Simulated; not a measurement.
The cluster YC₄⁺, relaxed as a singlet with RKS B3LYP-D4/def2-SVP, starting from the GFN1-xTB geometry. Force threshold 0.02 eV/Å.

In the def2 sets Y takes a core potential; there is no spin–orbit coupling. The relaxation made no stability test and no search for a lower SCF solution. No other spin state of charge 1 was run. The structure comes from a short search, and lower isomers may exist.

Start:

```tsv
atom	x (Å)	y (Å)	z (Å)
Y1	-0.240	1.642	-1.745
C2	0.357	-0.385	0.672
C3	0.812	-1.036	1.660
C4	-0.092	-0.516	-0.726
C5	-0.837	0.295	0.139
```

(1) Estimate the energy that the relaxation releases and the steps that it takes.

(2) Does the start keep its bonding and symmetry?

(3) Predict the relaxed structure.

Results:

(1) 39.6 kcal/mol, in 9 steps; 17 s on 4 threads of Intel Xeon Platinum 8259CL on a shared host. No frequencies were taken in this run, so the end may be a saddle point.

(2) By distances, no bond broke or formed. The bond that changes most is Y1–C5, from 2.39 to 2.12 Å (atoms count from 1). The end is the same structure that another start reached. Point group Cs at the start, C2v at the end, both within 0.05 Å.

(3) 
```tsv
atom	x (Å)	y (Å)	z (Å)
Y1	-0.670	1.352	-1.839
C2	0.255	-0.515	0.700
C3	0.625	-1.262	1.716
C4	0.266	-0.190	-0.720
C5	-0.476	0.615	0.142
```
Bond lengths: 4 × C–C 1.32 to 1.46 Å; 2 × C–Y 2.12 Å.
